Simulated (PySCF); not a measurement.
Computed magnetic data of one metal complex (SC-NEVPT2 in the d shell, PySCF, with spin-orbit coupling):

| T / K | χT / cm³ K mol⁻¹ | μeff / μB |
| --- | --- | --- |
| 2 | 2.623 | 4.58 |
| 5 | 2.625 | 4.58 |
| 10 | 2.628 | 4.58 |
| 20 | 2.633 | 4.59 |
| 30 | 2.639 | 4.59 |
| 50 | 2.651 | 4.60 |
| 75 | 2.666 | 4.62 |
| 100 | 2.680 | 4.63 |
| 150 | 2.710 | 4.66 |
| 200 | 2.739 | 4.68 |
| 250 | 2.768 | 4.71 |
| 300 | 2.798 | 4.73 |

Powder magnetisation at 2 K: 1.12 μB at 0.5 T, 2.01 μB at 1 T, 2.96 μB at 2 T, 3.31 μB at 3 T, 3.51 μB at 5 T, 3.54 μB at 7 T.

Which of these complexes, all computed at model or optimised geometries, gave the data?
A. [CoBr4]2- (d7, tetrahedral)
B. MoI3 (d3, trigonal planar)
C. [MoI5]2- (d3, square pyramidal)
D. [Cr(NCH)6]3+ (d3, octahedral)

A. [CoBr4]2- (d7, tetrahedral) has NEVPT2: 2S+1 = 4, 4.73 μB at 300 K, 4.58 μB at 10 K, 3.54 μB at 7 T. The others: [MoI5]2- (d3, square pyramidal) has NEVPT2: 2S+1 = 4, 3.81 μB at 300 K, 3.78 μB at 10 K, 2.85 μB at 7 T; [Cr(NCH)6]3+ (d3, octahedral) has NEVPT2: 2S+1 = 4, 3.84 μB at 300 K, 3.82 μB at 10 K, 2.94 μB at 7 T; MoI3 (d3, trigonal planar) has NEVPT2: 2S+1 = 4, 3.79 μB at 300 K, 3.52 μB at 10 K, 2.02 μB at 7 T.

The d shell alone is too small an active space for [MoI5]2- (an active orbital has only 0.59 squared overlap with the free ion's shell): its levels, fitted parameters, g values and moments show what this model gives and aren't sound predictions.

The d shell alone is too small an active space for MoI3 (an active orbital has only 0.67 squared overlap with the free ion's shell): its levels, fitted parameters, g values and moments show what this model gives and aren't sound predictions.

Run times: 4 timed runs behind this (inputs of 4 to 19 atoms) took 13 s to 3 min of wall time each, on one thread of various AMD EPYC, Arm Neoverse and Intel Xeon processors. The hosts were shared with other jobs.
